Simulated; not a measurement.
Question: Isoelectronic series with 15 electrons, all held in the configuration [Ne] 3s2 3p3, which need not be the ground one along the series. Calculated with a radial shooting solver on a logarithmic mesh with Libxc functionals: Dirac Kohn-Sham, LDA (Slater exchange, Perdew-Wang correlation), spin-unpolarised, spherical densities, finite nucleus; open shells are shared between the two j in proportion to 2j + 1; Fermi nuclear charge, rms radius of each element as measured or else 0.836 A^(1/3) + 0.57 fm. Total energies (hartree) and orbital eigenvalues (Ry):

ion,E (hartree),3p3/2,3p1/2,3s1/2
P,-340.78888,-0.40998,-0.41404,-1.03015
Ca5+,-670.42858,-7.05864,-7.09621,-8.56174
Mn10+,-1116.97320,-19.55018,-19.68795,-22.00944
Br20+,-2367.28381,-61.47754,-62.25377,-66.33415
Zr25+,-3175.86926,-90.91096,-92.39297,-97.38835
Rh30+,-4110.93528,-126.0286,-128.6232,-134.5649
Sn35+,-5176.46330,-166.8736,-171.1327,-178.0587
Cs40+,-6377.2093,-213.4987,-220.1519,-228.1068
Nd45+,-7718.8488,-265.9655,-275.9585,-284.9947
Tb50+,-9208.1194,-324.3441,-338.8867,-349.0643
Yb55+,-10853.0216,-388.7139,-409.3375,-420.7237
Re60+,-12663.3513,-459.1623,-487.7948,-500.4693
Hg65+,-14650.6536,-535.7868,-574.8452,-588.8920
At70+,-16829.1443,-618.6934,-671.2064,-686.7153
Th75+,-19215.5747,-707.9986,-777.7656,-794.8000
Am80+,-21832.1595,-803.8267,-895.6397,-914.2597
Fm85+,-24706.8997,-906.3111,-1026.260,-1046.493
Db90+,-27872.9880,-1015.597,-1171.483,-1193.166
Ds95+,-31375.5644,-1131.837,-1333.800,-1356.483

Estimate the row of Zn15+.

Answer: E (hartree) -1681.88354; 3p3/2 -37.69604; 3p1/2 -38.05556; 3s1/2 -41.24656.

Run times: 20 timed runs behind this needed 0.06 to 2.8 s of wall time each (median 0.06 s), on one thread of Arm Neoverse V2. The hosts were shared with other jobs.
